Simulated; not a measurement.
Molecular dynamics of C₄H₁₃Al

Input:

```yaml
crystal:
  periodic: [false, false, false]
  atoms:
    - { symbol: Al, position_ang: [0.054907, -0.400636, 0.054759] }
    - { symbol: C, position_ang: [0.287082, -0.088265, 2.182823] }
    - { symbol: H, position_ang: [-0.166682, -0.64136, 3.018257] }
    - { symbol: H, position_ang: [1.372323, -0.157983, 2.334318] }
    - { symbol: C, position_ang: [-0.183443, 1.37134, 2.275308] }
    - { symbol: H, position_ang: [0.050866, 1.805332, 3.25628] }
    - { symbol: H, position_ang: [0.297502, 2.010021, 1.522569] }
    - { symbol: H, position_ang: [-1.265166, 1.456866, 2.128117] }
    - { symbol: C, position_ang: [1.831622, -0.290694, -0.763659] }
    - { symbol: H, position_ang: [1.817617, -0.58384, -1.819943] }
    - { symbol: H, position_ang: [2.229855, 0.731041, -0.720118] }
    - { symbol: H, position_ang: [2.548852, -0.941985, -0.250874] }
    - { symbol: C, position_ang: [-1.664576, 0.284024, -0.589541] }
    - { symbol: H, position_ang: [-2.485064, -0.003839, 0.078306] }
    - { symbol: H, position_ang: [-1.666609, 1.379078, -0.655345] }
    - { symbol: H, position_ang: [-1.908804, -0.09712, -1.587925] }
    - { symbol: H, position_ang: [-0.229647, -2.042263, 0.655835] }
    - { symbol: H, position_ang: [-0.077734, -1.343519, 1.425034] }
basis:
  gaussian: { orbitals: "6-31G*" }
hamiltonian:
  xc: pbe0
  dispersion: d4
md:
  timestep: 0.5
  n_steps: 200
  ensemble: nve
  temperature: 300.0
  initial_velocities: maxwell_boltzmann
  seed: 7910
```

Launched with:

```bash
$ dft run input.yaml --threads 2 --pin off --max-ram 3072MiB --backend cpu --events-out ev --progress --plain --runs-dir out
```

It starts at the highest image of a converged band. Of that band: Neighbouring images differ by up to 1.5 eV, so the band resolves the path poorly. A vibrational analysis at the climbing image gives one clearly imaginary mode, 1281i cm⁻¹: a first-order saddle point.

Output, in part (step lines, the closing report, with atoms numbered from 0):

```
md step     0: t =     0.00 fs  T =   300.0 K  F+E_penalty+E_count = -10946.76276119 eV  E_kin = 0.620448 eV  conserved = -10946.14231320 eV  (25 SCF iters)
[... lines left out ...]
Total energy: -10947.38840752 eV, -402.3091035702 hartree
Atom 0 at     0.086296     0.020203     0.181426 Å, force     0.323460    -0.064761     0.810215 eV/Å
Atom 1 at    -0.002333     0.345385     2.112071 Å, force    -0.744416     0.053872     0.801982 eV/Å
Atom 2 at    -1.088953     0.189056     2.326111 Å, force     0.429342    -0.217148    -0.122520 eV/Å
Atom 3 at     0.510249    -0.516824     2.633274 Å, force    -0.231720     0.925971    -0.224238 eV/Å
Atom 4 at     0.299733     1.725000     2.764859 Å, force     2.380589    -1.117206    -0.568980 eV/Å
Atom 5 at     0.025322     1.756995     3.794469 Å, force    -0.652247     0.092199     0.954966 eV/Å
Atom 6 at     1.392979     1.957196     2.787662 Å, force    -0.418311    -0.390125    -0.155956 eV/Å
Atom 7 at    -0.095968     2.563275     2.238325 Å, force    -0.896522     0.638721    -0.477732 eV/Å
Atom 8 at     1.651569    -0.204918    -0.893121 Å, force     0.811831     0.179290    -0.379422 eV/Å
Atom 9 at     1.298080    -0.571394    -1.844453 Å, force    -0.285349    -0.182708    -0.703978 eV/Å
Atom 10 at     2.082939     0.781207    -1.117983 Å, force     0.151113     0.033648     0.048619 eV/Å
Atom 11 at     2.484607    -0.867105    -0.649012 Å, force     0.056455     0.049965     0.456538 eV/Å
Atom 12 at    -1.530706    -0.269953    -0.785397 Å, force    -1.372928     0.107918    -0.525956 eV/Å
Atom 13 at    -2.436017     0.189820    -0.362459 Å, force     0.109911     0.006011     0.149517 eV/Å
Atom 14 at    -1.488640     0.103871    -1.814496 Å, force     0.177123     0.026614    -0.133936 eV/Å
Atom 15 at    -1.790288    -1.331811    -0.891577 Å, force     0.161662    -0.142385     0.070863 eV/Å
Atom 16 at    -1.198675    -8.936766    -1.331229 Å, force     0.141666    -0.029892    -0.108394 eV/Å
Atom 17 at    -1.777035    -8.814260    -0.888576 Å, force    -0.141659     0.030017     0.108412 eV/Å
Dipole moment:    -0.018995     0.018221    -0.030143 e Å
```

The steps, from the saved trajectory:

```
time (fs)  T (K)  potential energy less start (eV)  conserved less start (meV/atom)
        0    300                             0.000                             0.00
        3    186                             0.239                             0.19
        6    200                             0.208                             0.09
        9    244                             0.119                             0.15
       12    375                            -0.153                             0.09
       15    476                            -0.362                             0.07
       18    526                            -0.463                             0.16
       21    661                            -0.745                             0.04
       24    661                            -0.743                             0.17
       27    697                            -0.820                             0.05
       30    610                            -0.638                             0.17
       33    624                            -0.669                             0.07
       36    584                            -0.586                             0.12
       39    586                            -0.589                             0.14
       42    639                            -0.701                             0.08
       45    637                            -0.695                             0.16
       48    677                            -0.780                             0.06
       51    631                            -0.681                             0.16
       54    668                            -0.760                             0.06
       57    595                            -0.607                             0.15
       60    580                            -0.577                             0.12
       63    595                            -0.609                             0.12
       66    618                            -0.656                             0.12
       69    619                            -0.657                             0.08
       72    569                            -0.554                             0.16
       75    612                            -0.643                             0.08
       78    593                            -0.603                             0.14
       81    587                            -0.592                             0.10
       84    565                            -0.545                             0.13
       87    596                            -0.610                             0.11
       90    625                            -0.671                             0.10
       93    616                            -0.652                             0.13
       96    626                            -0.673                             0.10
       99    604                            -0.626                             0.13
```

All steps were run. The conserved energy stayed within 0.2 meV per atom of its start (net change 0.12 meV per atom), so the integration is sound. The kinetic energy rose, since the run started high on the potential surface and went downhill. It ends in pieces (C4H11Al + H2), so much of that is their flight and rotation, not heat. A run of 0.1 ps of so small a system gives no equilibrium averages. The orbitals stay closed-shell, which can raise the energy where a bond breaks towards radicals; this wasn't checked here.

Between its relaxed ends the band would form Al1–H17, C2–H18 and break Al1–C2, H17–H18. These pairs go: Al1–H17 1.77 → 9.17 Å, C2–H18 1.51 → 9.80 Å, Al1–C2 2.16 → 1.96 Å, H17–H18 1.05 → 0.74 Å. In the last frame they stand as before the step (other bonds may differ from the relaxed reactants and products). Also parted: Al1–H18 1.67 → 9.09 Å. It ends as C4H11Al + H2. Pairs count as bonded within 1.25 times the sum of covalent radii (0.12 Å more for H–H).

Last frame:

```xyz
18
Properties=species:S:1:pos:R:3
Al 0.086 0.020 0.181
C -0.002 0.345 2.112
H -1.089 0.189 2.326
H 0.510 -0.517 2.633
C 0.300 1.725 2.765
H 0.025 1.757 3.795
H 1.393 1.957 2.788
H -0.096 2.563 2.238
C 1.652 -0.205 -0.893
H 1.298 -0.571 -1.845
H 2.083 0.781 -1.118
H 2.485 -0.867 -0.649
C -1.531 -0.270 -0.785
H -2.436 0.190 -0.362
H -1.489 0.104 -1.815
H -1.790 -1.332 -0.892
H -1.199 -8.937 -1.331
H -1.777 -8.814 -0.889
```

Time of the run: 9.1 min on 2 threads of Arm Neoverse V2 (shared host), peak memory 0.25 GiB.
